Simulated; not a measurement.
Q: The mean radii <r> (bohr) of the occupied orbitals of an atom or ion are listed with their occupations. All-electron calculation, scalar-relativistic Kohn-Sham, PBE, spin-polarised, spherical densities, finite nucleus; Fermi nuclear charge, rms radius of each element as measured or else 0.836 A^(1/3) + 0.57 fm. Program: a radial shooting solver on a logarithmic mesh with Libxc functionals.

| orbital | occ. | <r> |
|---|---|---|
| 1s down | 1 | 0.01410 |
| 1s up | 1 | 0.01410 |
| 2s down | 1 | 0.05924 |
| 2s up | 1 | 0.05924 |
| 2p down | 3 | 0.05487 |
| 2p up | 3 | 0.05487 |
| 3s up | 1 | 0.1528 |
| 3s down | 1 | 0.1528 |
| 3p up | 3 | 0.1565 |
| 3p down | 3 | 0.1565 |
| 3d up | 5 | 0.1422 |
| 3d down | 5 | 0.1422 |
| 4s up | 1 | 0.3318 |
| 4s down | 1 | 0.3318 |
| 4p up | 3 | 0.3565 |
| 4p down | 3 | 0.3565 |
| 4d up | 5 | 0.3707 |
| 4d down | 5 | 0.3707 |
| 4f up | 7 | 0.3702 |
| 4f down | 7 | 0.3702 |
| 5s up | 1 | 0.6981 |
| 5s down | 1 | 0.6977 |
| 5p up | 3 | 0.7859 |
| 5p down | 3 | 0.7854 |
| 5d up | 5 | 0.9325 |
| 5d down | 5 | 0.9315 |
| 6s up | 1 | 1.543 |
| 6s down | 1 | 1.545 |
| 6p up | 3 | 1.867 |
| 6p down | 3 | 1.872 |
| 5f up | 1 | 1.575 |

Name the element and its charge. Open shells, if any, are filled with parallel spins first.

A: Z = 90, thorium, charge +3: Th3+ in [Rn] 5f1. The 1s radius gives Z: for a bare nucleus <r> = (2 gamma + 1)/(2Z) with gamma = sqrt(1 - (Z/c)^2), 0.01393 bohr for Z = 90, and screening makes it slightly larger (0.01410 here). The occupations add up to 87, and the charge is Z minus that.

Run time: the run behind this took 0.36 s on one thread (processor not recorded).
